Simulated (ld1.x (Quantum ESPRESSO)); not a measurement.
Pt (Z = 78): PAW pseudisation with PBEsol, scalar-relativistic reference atom.

Input for ld1.x (Quantum ESPRESSO) 7.5:

```
&input
   title='Pt', zed=78., rel=1, dft='PBESOL', iswitch=3,
   config='[Xe] 4f14 5d9 6s1 6p0',
   nld=3, rlderiv=3.20, eminld=-2.0, emaxld=5.0, deld=0.02
 /
 &inputp
   pseudotype=3, lpaw=.true., tm=.true., lloc=-2, rcloc=2.85,
   nlcc=.true., new_core_ps=.true.,
   which_augfun='GAUSS', rmatch_augfun=1.35,
   file_pseudopw='Pt.UPF', file_wfcaegen='ae.wfc', file_wfcncgen='nc.wfc', file_beta='beta', file_chi='chi', file_wfcusgen='us.wfc'
 /
6
6S  1  0   1.00   0.00  2.10  2.35  0.0
6S  1  0   0.00   0.25  2.10  2.35  0.0
6P  2  1   0.00   0.00  2.35  2.95  0.0
6P  2  1   0.00   1.05  2.35  2.95  0.0
5D  3  2   9.00   0.00  1.80  2.35  0.0
5D  3  2   0.00   1.20  1.80  2.35  0.0
 &test
   configts(1)='5d9 6s1 6p0'
 /
```

Command:

```bash
ld1.x < Pt.in > Pt.out
```

Output (shortened: banner, matrices, multipoles, cross overlaps and the repeated all-electron block are left out):

```
Program LD1 v.7.5
     --------------------------- All-electron run ----------------------------

     Pt
     scalar relativistic calculation

     atomic number is 78.00
     dft =PBESOL   lsd =0 sic =0 latt =0  beta=0.20 tr2=1.0E-14
     Exchange-correlation= PBESOL
                           (   1   4  10   8   0   0   0)
     mesh =1277 r(mesh) =  98.81913 a.u. xmin = -7.00 dx = 0.01250
     1 Ry =  13.60569312 eV, c = 137.03599908

     n l     nl                  e(Ry)          e(Ha)          e(eV)
     1 0     1S 1( 2.00)     -5763.1273     -2881.5637    -78411.3417
     2 0     2S 1( 2.00)     -1012.4421      -506.2211    -13774.9768
     2 1     2P 1( 6.00)      -877.4235      -438.7117    -11937.9549
     3 0     3S 1( 2.00)      -237.8008      -118.9004     -3235.4442
     3 1     3P 1( 6.00)      -198.4911       -99.2456     -2700.6090
     4 0     4S 1( 2.00)       -51.0745       -25.5373      -694.9040
     4 1     4P 1( 6.00)       -38.1844       -19.0922      -519.5247
     3 2     3D 1(10.00)      -155.8772       -77.9386     -2120.8178
     5 0     5S 1( 2.00)        -7.4881        -3.7441      -101.8808
     5 1     5P 1( 6.00)        -4.1189        -2.0594       -56.0404
     4 2     4D 1(10.00)       -22.5406       -11.2703      -306.6800
     4 3     4F 1(14.00)        -5.1551        -2.5776       -70.1388
     5 2     5D 1( 9.00)        -0.4533        -0.2266        -6.1670
     6 0     6S 1( 1.00)        -0.4187        -0.2094        -5.6971
     6 1     6P 1( 0.00)        -0.0572        -0.0286        -0.7784

     final scf error:  7.2E-15 reached in  42 iterations

     Etot =  -36816.733068 Ry,  -18408.366534 Ha, -500917.171913 eV

     Ekin =   41068.331095 Ry,   20534.165548 Ha,  558763.109956 eV
     Encl =  -91511.185894 Ry,  -45755.592947 Ha,-1245073.112596 eV
     Eh   =   14324.191135 Ry,    7162.095568 Ha,  194890.548824 eV
     Exc  =    -698.069405 Ry,    -349.034702 Ha,   -9497.718098 eV

     normalization and overlap integrals

     s(1S/1S) =  1.000000  <r> =   0.0171  <r2> =    0.0004  r(max) =   0.0106
     s(2S/2S) =  1.000000  <r> =   0.0724  <r2> =    0.0062  r(max) =   0.0612
     s(2P/2P) =  1.000000  <r> =   0.0652  <r2> =    0.0052  r(max) =   0.0507
     s(3S/3S) =  1.000000  <r> =   0.1871  <r2> =    0.0401  r(max) =   0.1726
     s(3P/3P) =  1.000000  <r> =   0.1882  <r2> =    0.0411  r(max) =   0.1726
     s(4S/4S) =  1.000000  <r> =   0.4151  <r2> =    0.1945  r(max) =   0.3890
     s(4P/4P) =  1.000000  <r> =   0.4420  <r2> =    0.2221  r(max) =   0.4089
     s(3D/3D) =  1.000000  <r> =   0.1705  <r2> =    0.0340  r(max) =   0.1396
     s(5S/5S) =  1.000000  <r> =   0.9521  <r2> =    1.0177  r(max) =   0.8657
     s(5P/5P) =  1.000000  <r> =   1.1044  <r2> =    1.3820  r(max) =   0.9810
     s(4D/4D) =  1.000000  <r> =   0.4683  <r2> =    0.2536  r(max) =   0.4193
     s(4F/4F) =  1.000000  <r> =   0.5162  <r2> =    0.3248  r(max) =   0.3842
     s(5D/5D) =  1.000000  <r> =   1.6986  <r2> =    3.5132  r(max) =   1.2596
     s(6S/6S) =  1.000000  <r> =   2.9113  <r2> =    9.7729  r(max) =   2.3828
     s(6P/6P) =  1.000000  <r> =   5.0409  <r2> =   31.0227  r(max) =   3.5995

     ------------------------ End of All-electron run ------------------------

     --------------------- Generating PAW atomic setup --------------------

      Generating local potential from pseudized AE potential:
      Matching radius rcloc =   2.8500
      Enforcing V''(0)=0 (lloc=-2)

      Local pseudo, rcloc= 2.839 Estimated cut-off energy=     4.00 Ry

      Computing core charge for nlcc:

       r > 1.10 : true rho core
      Core charge pseudized with two Bessel functions
      Integrated core pseudo-charge :  18.73
      Wfc-us  6S rcutus= 2.324  Estimated cut-off energy=     8.15 Ry
      Wfc-us  6S rcutus= 2.324  Estimated cut-off energy=     9.13 Ry
      Wfc-us  6P rcutus= 2.984  Estimated cut-off energy=     8.16 Ry
      Wfc-us  6P rcutus= 2.984  Estimated cut-off energy=    10.25 Ry
      Wfc-us  5D rcutus= 2.324  Estimated cut-off energy=    21.78 Ry
      Wfc-us  5D rcutus= 2.324  Estimated cut-off energy=    38.65 Ry

     Required augmentation: GAUSS   radius:    1.350000
     Message from routine us2paw:
     GAUSS augmentation functions are ususally harder than BESSEL; use BESSEL instead unless you have discontinuity in local potential

     Estimated PAW energy = -736.552804 Ryd

     ------------------- End of pseudopotential generation -------------------

     Computing logarithmic derivative in   3.19651
     Computing logarithmic derivative in   3.19651
     Computing the partial wave expansion
     R is outside the sphere for l=    0 j= 0.00
     R is outside the sphere for l=    0 j= 0.00
     R is outside the sphere for l=    1 j= 0.00
     R is outside the sphere for l=    1 j= 0.00
     R is outside the sphere for l=    2 j= 0.00
     R is outside the sphere for l=    2 j= 0.00

     ---------------------- Testing the pseudopotential ----------------------

     Pt
     scalar relativistic calculation

     atomic number is 78.00   valence charge is 10.00
     dft = SLA  PW   PSX  PSC   lsd =0 sic =0 latt =0  beta=0.20 tr2=1.0E-14
     mesh =1277 r(mesh) =  98.81913 xmin = -7.00 dx = 0.01250

     n l     nl             e AE (Ry)        e PS (Ry)    De AE-PS (Ry)
     3 2     5D   1( 9.00)       -0.45326       -0.45326        0.00000
     1 0     6S   1( 1.00)       -0.41873       -0.41873        0.00000
     2 1     6P   1( 0.00)       -0.05721       -0.05721        0.00000

     eps = 5.2E-17  iter =  4

     Etot =  -36816.733068 Ry,  -18408.366534 Ha, -500917.171913 eV
     Etotps =  -736.552808 Ry,    -368.276404 Ha,  -10021.311468 eV

     Ekin =     132.400877 Ry,      66.200438 Ha,    1801.405699 eV
     Encl =    -221.494028 Ry,    -110.747014 Ha,   -3013.579773 eV
     Ehrt =      50.609746 Ry,      25.304873 Ha,     688.580672 eV
     Ecxc =    -698.069402 Ry,    -349.034701 Ha,   -9497.718066 eV
     (Ecc =     -40.964040 Ry,     -20.482020 Ha,    -557.344156 eV)

     ---------------------- End of pseudopotential test ----------------------
```

Note: ghost state, extra bound levels that the all-electron valence spectrum of the same l lacks: s at -11.5 eV. A true bound ghost makes a file unfit for plane-wave use.

Generation and configuration tests took about 2.7 s on one core of a shared server CPU.

Transferability test of the new file with ld1.x, input:

```
&input
   title='Pt', zed=78., rel=1, dft='PBESOL', iswitch=2,
   config='[Xe] 4f14 5d9 6s1 6p0'
 /
 &test
   file_pseudo='Pt.UPF', nconf=8,
   configts(1)='5d9 6s1 6p0',
   configts(2)='5d9 6s0 6p0',
   configts(3)='5d8 6s0 6p0',
   configts(4)='5d7 6s0 6p0',
   configts(5)='5d8 6s1 6p0',
   configts(6)='5d8 6s2 6p0',
   configts(7)='5d9 6s0.5 6p0',
   configts(8)='5d10 6s0 6p0'
 /
```

```bash
ld1.x < Pt.test.in > Pt.test.out
```

Pseudopotential blocks of its output, shortened (energy terms left out; the distinct warnings before each block abridged to one line each):

```
     ---------------------- Testing the pseudopotential ----------------------

     n l     nl             e AE (Ry)        e PS (Ry)    De AE-PS (Ry)
     3 2     5D   1( 9.00)       -0.45326       -0.45326        0.00000
     1 0     6S   1( 1.00)       -0.41873       -0.41873        0.00000
     2 1     6P   1( 0.00)       -0.05721       -0.05721        0.00000

     eps = 2.5E-17  iter =  4

     Etot =  -36816.733069 Ry,  -18408.366535 Ha, -500917.171929 eV
     Etotps =  -736.552807 Ry,    -368.276404 Ha,  -10021.311466 eV

     ---------------------- End of pseudopotential test ----------------------

          ---------------------- Testing the pseudopotential ----------------------

     n l     nl             e AE (Ry)        e PS (Ry)    De AE-PS (Ry)
     3 2     5D   1( 9.00)       -1.05345       -1.05318       -0.00027
     1 0     6S   1( 0.00)       -0.94766       -0.94794        0.00028
     2 1     6P   1( 0.00)       -0.48245       -0.48264        0.00019

     eps = 6.0E-15  iter =  9

     Etot =  -36816.055030 Ry,  -18408.027515 Ha, -500907.946740 eV
     Etotps =  -735.874366 Ry,    -367.937183 Ha,  -10012.080800 eV
     dEtot_ae =       0.678039 Ry
     dEtot_ps =       0.678441 Ry,   Delta E=      -0.000403 Ry

     ---------------------- End of pseudopotential test ----------------------

          ---------------------- Testing the pseudopotential ----------------------

     n l     nl             e AE (Ry)        e PS (Ry)    De AE-PS (Ry)
     3 2     5D   1( 8.00)       -1.90428       -1.90986        0.00558  !
     1 0     6S   1( 0.00)       -1.62648       -1.62786        0.00139
     2 1     6P   1( 0.00)       -1.04624       -1.04712        0.00088

     eps = 6.2E-15  iter = 10

     Etot =  -36814.585326 Ry,  -18407.292663 Ha, -500887.950396 eV
     Etotps =  -734.402364 Ry,    -367.201182 Ha,   -9992.053193 eV
     dEtot_ae =       2.147743 Ry
     dEtot_ps =       2.150443 Ry,   Delta E=      -0.002700 Ry

     ---------------------- End of pseudopotential test ----------------------

          BEWARE! Errors in PS-KS equations
     Warning: n=1, l=0 expected 0 nodes, found 3
     Warning: n=2, l=1 expected 0 nodes, found 2
     Warning: n=3, l=2 expected 0 nodes, found 1
     ---------------------- Testing the pseudopotential ----------------------

     n l     nl             e AE (Ry)        e PS (Ry)    De AE-PS (Ry)
     3 2     5D   1( 7.00)       -2.85146       -2.85146        0.00000
     1 0     6S   1( 0.00)       -2.37619       -2.37619        0.00000
     2 1     6P   1( 0.00)       -1.69056       -1.69056        0.00000

     eps = 1.0E-30  iter =  3

     Etot =  -36812.215138 Ry,  -18406.107569 Ha, -500855.702347 eV
     Etotps =  -702.882311 Ry,    -351.441155 Ha,   -9563.201020 eV
     dEtot_ae =       4.517931 Ry
     dEtot_ps =      33.670497 Ry,   Delta E=     -29.152566 Ry

     ---------------------- End of pseudopotential test ----------------------

          ---------------------- Testing the pseudopotential ----------------------

     n l     nl             e AE (Ry)        e PS (Ry)    De AE-PS (Ry)
     3 2     5D   1( 8.00)       -1.21561       -1.21942        0.00381
     1 0     6S   1( 1.00)       -1.03006       -1.03027        0.00021
     2 1     6P   1( 0.00)       -0.53278       -0.53291        0.00012

     eps = 2.3E-16  iter = 13

     Etot =  -36815.909838 Ry,  -18407.954919 Ha, -500905.971306 eV
     Etotps =  -735.728065 Ry,    -367.864032 Ha,  -10010.090270 eV
     dEtot_ae =       0.823231 Ry
     dEtot_ps =       0.824743 Ry,   Delta E=      -0.001512 Ry

     ---------------------- End of pseudopotential test ----------------------

          ---------------------- Testing the pseudopotential ----------------------

     n l     nl             e AE (Ry)        e PS (Ry)    De AE-PS (Ry)
     3 2     5D   1( 8.00)       -0.59320       -0.59631        0.00311
     1 0     6S   1( 2.00)       -0.48126       -0.48080       -0.00046
     2 1     6P   1( 0.00)       -0.08195       -0.08178       -0.00017

     eps = 2.1E-15  iter = 14

     Etot =  -36816.660455 Ry,  -18408.330227 Ha, -500916.183964 eV
     Etotps =  -736.478799 Ry,    -368.239400 Ha,  -10020.304531 eV
     dEtot_ae =       0.072614 Ry
     dEtot_ps =       0.074008 Ry,   Delta E=      -0.001394 Ry

     ---------------------- End of pseudopotential test ----------------------

          ---------------------- Testing the pseudopotential ----------------------

     n l     nl             e AE (Ry)        e PS (Ry)    De AE-PS (Ry)
     3 2     5D   1( 9.00)       -0.74343       -0.74325       -0.00018
     1 0     6S   1( 0.50)       -0.67585       -0.67601        0.00016
     2 1     6P   1( 0.00)       -0.25856       -0.25865        0.00009

     eps = 4.3E-15  iter =  8

     Etot =  -36816.460210 Ry,  -18408.230105 Ha, -500913.459495 eV
     Etotps =  -736.279806 Ry,    -368.139903 Ha,  -10017.597095 eV
     dEtot_ae =       0.272859 Ry
     dEtot_ps =       0.273001 Ry,   Delta E=      -0.000142 Ry

     ---------------------- End of pseudopotential test ----------------------

          ---------------------- Testing the pseudopotential ----------------------

     n l     nl             e AE (Ry)        e PS (Ry)    De AE-PS (Ry)
     3 2     5D   1(10.00)       -0.32915       -0.32826       -0.00089
     1 0     6S   1( 0.00)       -0.36070       -0.36151        0.00081
     2 1     6P   1( 0.00)       -0.03510       -0.03571        0.00061

     eps = 4.1E-15  iter = 12

     Etot =  -36816.733870 Ry,  -18408.366935 Ha, -500917.182822 eV
     Etotps =  -736.552267 Ry,    -368.276133 Ha,  -10021.304111 eV
     dEtot_ae =      -0.000801 Ry
     dEtot_ps =       0.000541 Ry,   Delta E=      -0.001341 Ry

     ---------------------- End of pseudopotential test ----------------------
```
